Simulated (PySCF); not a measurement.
Al(H)(Cl)2(NH3) (AlCl2H4N), SMILES N.[Cl][AlH][Cl] (of its parts, which are bonded in the computed structure), neutral, multiplicity 1. Atoms are numbered in the order given.

```xyz
8

Al     0.6446    -0.1217     0.0000
H      2.1886    -0.4610     0.0000
Cl    -0.2071     0.6543     1.8026
Cl    -0.2071     0.6543    -1.8026
N     -0.2961    -1.9278     0.0000
H     -0.8935    -1.9882     0.8278
H      0.3339    -2.7316     0.0000
H     -0.8935    -1.9882    -0.8278
```
Charge 0, spin multiplicity 1.

Geometry: PBE0-D3(BJ)/def2-SVP.

Computed with PBE0/pcSseg-1 (PySCF).

GIAO shieldings, no solvent; atoms alike by connectivity are averaged. δ = σ(ref) − σ: ¹H against TMS (σ = 31.56 ppm); ³⁵Cl against HCl (σ = 945.9 ppm); ¹⁵N against NH3 (σ = 267.4 ppm), references at their B3LYP-D3(BJ)/def2-TZVP geometries, non-relativistic (without spin–orbit terms, shifts of atoms bonded to Cl or Br come out too high).

Computed chemical shifts:
```json
[
 {"nucleus": "¹H", "atoms": "H2", "count": "1", "δ (ppm)": "4.47"},
 {"nucleus": "¹H", "atoms": "H6, H7, H8", "count": "3", "δ (ppm)": "2.51"},
 {"nucleus": "³⁵Cl", "atoms": "Cl3, Cl4", "count": "2", "δ (ppm)": "1.8"},
 {"nucleus": "¹⁵N", "atoms": "N5", "count": "1", "δ (ppm)": "47.2"}
]
```
